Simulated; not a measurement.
Born–Oppenheimer molecular dynamics of CH2OSe (5 atoms, charge 0, multiplicity 1). It starts from a relaxed structure.

The calculation used an electronic-structure code, RKS B3LYP-D4/def2-SVP.

* ensemble: NVE (velocity Verlet)
* time step: 1 fs
* steps asked: 100
* starting velocities drawn for: 1000 K
* masses: H 3.016 u
* seed: 505729

Frames 1 fs apart, positions in Å, forces in eV/Å.

Velocities at 10.0 fs (Å/ps):

```
O 4.60 5.55 -3.96
C -3.87 2.95 0.18
Se -0.86 -1.28 0.94
H 22.79 -5.71 15.32
H -9.38 -1.94 -19.66
```

```xyz
5
Properties=species:S:1:pos:R:3:forces:R:3 time_fs=10.0 energy_less_start_eV=0.107 T=727
O -0.375 -1.622 0.556 -0.46 0.23 -0.03
C -0.309 -0.495 0.150 -0.92 -0.62 -0.11
Se 1.307 0.453 0.100 0.92 0.60 -0.09
H -1.168 0.135 -0.264 0.28 -0.64 0.32
H 0.637 1.491 -0.686 0.17 0.43 -0.09
5
Properties=species:S:1:pos:R:3:forces:R:3 time_fs=11.0 energy_less_start_eV=0.109 T=720
O -0.370 -1.616 0.552 -0.57 -0.23 0.13
C -0.313 -0.492 0.150 -0.15 -0.67 0.06
Se 1.307 0.452 0.101 0.80 0.88 -0.29
H -1.145 0.128 -0.248 -0.41 -0.20 0.00
H 0.628 1.490 -0.706 0.34 0.22 0.09
5
Properties=species:S:1:pos:R:3:forces:R:3 time_fs=12.0 energy_less_start_eV=0.147 T=622
O -0.366 -1.611 0.548 -0.68 -0.73 0.30
C -0.317 -0.490 0.150 0.72 -0.78 0.28
Se 1.306 0.451 0.102 0.69 1.13 -0.48
H -1.123 0.121 -0.232 -1.21 0.34 -0.36
H 0.620 1.490 -0.725 0.49 0.03 0.25
5
Properties=species:S:1:pos:R:3:forces:R:3 time_fs=13.0 energy_less_start_eV=0.214 T=454
O -0.362 -1.606 0.545 -0.77 -1.23 0.47
C -0.321 -0.489 0.151 1.56 -0.88 0.48
Se 1.305 0.450 0.103 0.59 1.35 -0.65
H -1.105 0.114 -0.217 -2.00 0.89 -0.70
H 0.613 1.489 -0.744 0.61 -0.13 0.40
5
Properties=species:S:1:pos:R:3:forces:R:3 time_fs=14.0 energy_less_start_eV=0.283 T=280
O -0.359 -1.601 0.541 -0.84 -1.72 0.63
C -0.324 -0.488 0.152 2.18 -0.87 0.59
Se 1.305 0.449 0.103 0.53 1.53 -0.79
H -1.093 0.111 -0.205 -2.59 1.32 -0.96
H 0.609 1.488 -0.761 0.71 -0.26 0.52
5
Properties=species:S:1:pos:R:3:forces:R:3 time_fs=15.0 energy_less_start_eV=0.324 T=176
O -0.356 -1.598 0.538 -0.88 -2.16 0.78
C -0.325 -0.488 0.153 2.39 -0.62 0.54
Se 1.304 0.448 0.104 0.50 1.66 -0.90
H -1.090 0.112 -0.196 -2.80 1.48 -1.04
H 0.607 1.486 -0.777 0.78 -0.36 0.62
5
Properties=species:S:1:pos:R:3:forces:R:3 time_fs=16.0 energy_less_start_eV=0.322 T=180
O -0.354 -1.596 0.535 -0.89 -2.51 0.89
C -0.323 -0.488 0.155 2.12 -0.12 0.31
Se 1.304 0.448 0.105 0.51 1.75 -0.98
H -1.095 0.117 -0.189 -2.56 1.30 -0.92
H 0.607 1.484 -0.791 0.82 -0.42 0.69
5
Properties=species:S:1:pos:R:3:forces:R:3 time_fs=17.0 energy_less_start_eV=0.287 T=266
O -0.352 -1.596 0.533 -0.88 -2.69 0.95
C -0.321 -0.488 0.157 1.47 0.48 -0.01
Se 1.303 0.448 0.105 0.54 1.80 -1.02
H -1.109 0.127 -0.186 -1.97 0.86 -0.66
H 0.610 1.480 -0.803 0.83 -0.45 0.73
5
Properties=species:S:1:pos:R:3:forces:R:3 time_fs=18.0 energy_less_start_eV=0.245 T=373
O -0.351 -1.597 0.532 -0.84 -2.64 0.94
C -0.317 -0.488 0.159 0.63 0.98 -0.31
Se 1.303 0.448 0.105 0.60 1.80 -1.02
H -1.129 0.139 -0.185 -1.21 0.31 -0.34
H 0.615 1.474 -0.812 0.81 -0.44 0.74
5
Properties=species:S:1:pos:R:3:forces:R:3 time_fs=19.0 energy_less_start_eV=0.213 T=453
O -0.351 -1.600 0.531 -0.78 -2.33 0.84
C -0.312 -0.488 0.160 -0.21 1.19 -0.51
Se 1.303 0.448 0.105 0.67 1.75 -0.99
H -1.153 0.153 -0.185 -0.45 -0.21 -0.05
H 0.624 1.467 -0.819 0.77 -0.40 0.71
5
Properties=species:S:1:pos:R:3:forces:R:3 time_fs=20.0 energy_less_start_eV=0.201 T=485
O -0.350 -1.604 0.531 -0.71 -1.77 0.66
C -0.308 -0.486 0.162 -0.97 1.08 -0.57
Se 1.303 0.448 0.106 0.76 1.66 -0.93
H -1.178 0.165 -0.186 0.22 -0.64 0.19
H 0.634 1.459 -0.823 0.70 -0.32 0.65
5
Properties=species:S:1:pos:R:3:forces:R:3 time_fs=21.0 energy_less_start_eV=0.207 T=472
O -0.351 -1.609 0.531 -0.62 -1.05 0.43
C -0.304 -0.483 0.163 -1.57 0.68 -0.52
Se 1.303 0.449 0.106 0.85 1.52 -0.82
H -1.203 0.176 -0.185 0.75 -0.95 0.36
H 0.647 1.449 -0.826 0.61 -0.20 0.56
```

Of the whole run (100 fs, mean temperature of the second half 499 K): The conserved energy stayed within 1 meV per atom of its start (net change 0.37 meV per atom), so the integration is sound. The temperature averaged 0.50 of the 1000 K drawn at the start: a run that starts near a minimum puts about half its kinetic energy into the potential. A run of 0.1 ps of so small a system gives no equilibrium averages.

The run took 120 s on 1 CPU thread of a shared host.
